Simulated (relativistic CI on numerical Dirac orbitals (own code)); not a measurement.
# Inner-shell lines of Cs38+

Calculated at this level of theory: Dirac-Coulomb-Breit CI, orbitals from a KLI potential per configuration, a model potential for QED, unscaled Slater integrals (own radial code, finite nucleus).

Configurations in the expansion (outside the closed core 1s2 2s2): 2p⁶3s²3p⁵, 2p⁵3s²3p⁵3d, 2p⁵3s²3p⁵4s, 2p⁵3s²3p⁵4d, 2p⁵3s3p⁶4d, 2p⁵3s3p⁶4s, 2p⁶3s3p⁶. Levels of other configurations are missing.

The table holds the strongest lines. The upper levels have an inner-shell vacancy. Auger decay, open to those above the ionisation limit, is not computed, and radiative decays to configurations outside the model are missing too. Absolute energies can be off by a few tenths of a per cent, so close lines can change order. LS names give the leading component, which can be well under half, for lower levels too. Brackets number the levels in order of energy.

| E (eV) | Upper | Lower | A (s⁻¹) | gA (s⁻¹) |
| --- | --- | --- | --- | --- |
| 4561.8 | 2p⁵3s²3p⁵3d ²P1/2 [24] | 2p⁶3s²3p⁵ ²P°3/2 [1] | 1.15e+14 | 2.29e+14 |
| 4564.0 | 2p⁵3s²3p⁵3d ²D5/2 [25] | 2p⁶3s²3p⁵ ²P°3/2 [1] | 3.10e+14 | 1.86e+15 |
| 4573.5 | 2p⁵3s²3p⁵3d ⁴P1/2 [26] | 2p⁶3s²3p⁵ ²P°3/2 [1] | 4.34e+14 | 8.67e+14 |
| 4573.8 | 2p⁵3s²3p⁵3d ²P3/2 [27] | 2p⁶3s²3p⁵ ²P°3/2 [1] | 3.04e+14 | 1.22e+15 |
| 4575.9 | 2p⁵3s²3p⁵3d ²P1/2 [44] | 2p⁶3s²3p⁵ ²P°1/2 [2] | 6.08e+14 | 1.22e+15 |
| 4576.7 | 2p⁵3s²3p⁵3d ²D3/2 [45] | 2p⁶3s²3p⁵ ²P°1/2 [2] | 6.15e+14 | 2.46e+15 |
| 4577.6 | 2p⁵3s²3p⁵3d ²P3/2 [29] | 2p⁶3s²3p⁵ ²P°3/2 [1] | 3.09e+14 | 1.24e+15 |
| 4580.7 | 2p⁵3s²3p⁵3d ²D5/2 [30] | 2p⁶3s²3p⁵ ²P°3/2 [1] | 3.06e+14 | 1.84e+15 |
| 4638.3 | 2p⁵3s²3p⁵3d ²S1/2 [39] | 2p⁶3s²3p⁵ ²P°3/2 [1] | 7.18e+13 | 1.44e+14 |
| 4890.8 | 2p⁵3s²3p⁵3d ⁴P1/2 [50] | 2p⁶3s²3p⁵ ²P°3/2 [1] | 3.78e+14 | 7.56e+14 |
| 4897.4 | 2p⁵3s²3p⁵3d ²D3/2 [65] | 2p⁶3s²3p⁵ ²P°1/2 [2] | 3.73e+14 | 1.49e+15 |
| 4897.8 | 2p⁵3s²3p⁵3d ²P3/2 [52] | 2p⁶3s²3p⁵ ²P°3/2 [1] | 2.45e+14 | 9.78e+14 |
| 4898.8 | 2p⁵3s²3p⁵3d ²D5/2 [53] | 2p⁶3s²3p⁵ ²P°3/2 [1] | 3.91e+14 | 2.35e+15 |
| 4902.9 | 2p⁵3s²3p⁵3d ²D3/2 [55] | 2p⁶3s²3p⁵ ²P°3/2 [1] | 1.45e+14 | 5.81e+14 |
| 4917.4 | 2p⁵3s²3p⁵3d ²P1/2 [66] | 2p⁶3s²3p⁵ ²P°1/2 [2] | 3.63e+14 | 7.26e+14 |
| 5761.4 | 2p⁵3s²3p⁵4d ²D5/2 [93] | 2p⁶3s²3p⁵ ²P°3/2 [1] | 7.86e+13 | 4.72e+14 |
| 5763.7 | 2p⁵3s²3p⁵4d ²S1/2 [94] | 2p⁶3s²3p⁵ ²P°3/2 [1] | 1.40e+14 | 2.81e+14 |
| 5764.0 | 2p⁵3s²3p⁵4d ²P3/2 [95] | 2p⁶3s²3p⁵ ²P°3/2 [1] | 9.87e+13 | 3.95e+14 |
| 5770.9 | 2p⁵3s3p⁶4d ²P°1/2 [143] | 2p⁶3s3p⁶ ²S1/2 [3] | 2.08e+14 | 4.17e+14 |
| 5773.6 | 2p⁵3s3p⁶4d ²P°3/2 [144] | 2p⁶3s3p⁶ ²S1/2 [3] | 1.99e+14 | 7.94e+14 |
| 5777.4 | 2p⁵3s²3p⁵4d ²P1/2 [102] | 2p⁶3s²3p⁵ ²P°3/2 [1] | 6.89e+13 | 1.38e+14 |
| 5778.1 | 2p⁵3s²3p⁵4d ²D3/2 [124] | 2p⁶3s²3p⁵ ²P°1/2 [2] | 2.29e+14 | 9.15e+14 |
| 5778.3 | 2p⁵3s²3p⁵4d ²P1/2 [125] | 2p⁶3s²3p⁵ ²P°1/2 [2] | 2.36e+14 | 4.71e+14 |
| 5779.6 | 2p⁵3s²3p⁵4d ²D3/2 [103] | 2p⁶3s²3p⁵ ²P°3/2 [1] | 7.57e+13 | 3.03e+14 |
| 5781.0 | 2p⁵3s²3p⁵4d ²D5/2 [104] | 2p⁶3s²3p⁵ ²P°3/2 [1] | 1.11e+14 | 6.66e+14 |
| 5785.4 | 2p⁵3s²3p⁵4d ²D3/2 [105] | 2p⁶3s²3p⁵ ²P°3/2 [1] | 5.28e+13 | 2.11e+14 |
| 5792.3 | 2p⁵3s²3p⁵4d ²D5/2 [106] | 2p⁶3s²3p⁵ ²P°3/2 [1] | 3.24e+13 | 1.94e+14 |
| 6110.1 | 2p⁵3s²3p⁵4d ²D3/2 [167] | 2p⁶3s²3p⁵ ²P°1/2 [2] | 7.49e+13 | 3.00e+14 |
| 6113.1 | 2p⁵3s²3p⁵4d ²P1/2 [168] | 2p⁶3s²3p⁵ ²P°1/2 [2] | 1.35e+14 | 2.69e+14 |
| 6117.0 | 2p⁵3s3p⁶4d ²P°3/2 [176] | 2p⁶3s3p⁶ ²S1/2 [3] | 1.13e+14 | 4.53e+14 |
| 6117.2 | 2p⁵3s3p⁶4d ⁴D°1/2 [177] | 2p⁶3s3p⁶ ²S1/2 [3] | 1.24e+14 | 2.49e+14 |
| 6118.8 | 2p⁵3s²3p⁵4d ⁴P1/2 [152] | 2p⁶3s²3p⁵ ²P°3/2 [1] | 1.16e+14 | 2.32e+14 |
| 6121.0 | 2p⁵3s²3p⁵4d ²D5/2 [154] | 2p⁶3s²3p⁵ ²P°3/2 [1] | 1.06e+14 | 6.39e+14 |
| 6121.5 | 2p⁵3s²3p⁵4d ²P3/2 [155] | 2p⁶3s²3p⁵ ²P°3/2 [1] | 9.64e+13 | 3.85e+14 |
| 6136.4 | 2p⁵3s²3p⁵4d ²D3/2 [172] | 2p⁶3s²3p⁵ ²P°1/2 [2] | 5.73e+13 | 2.29e+14 |

Time and hardware: the calculation behind this took 0.57 s of wall time on one thread (processor not recorded).
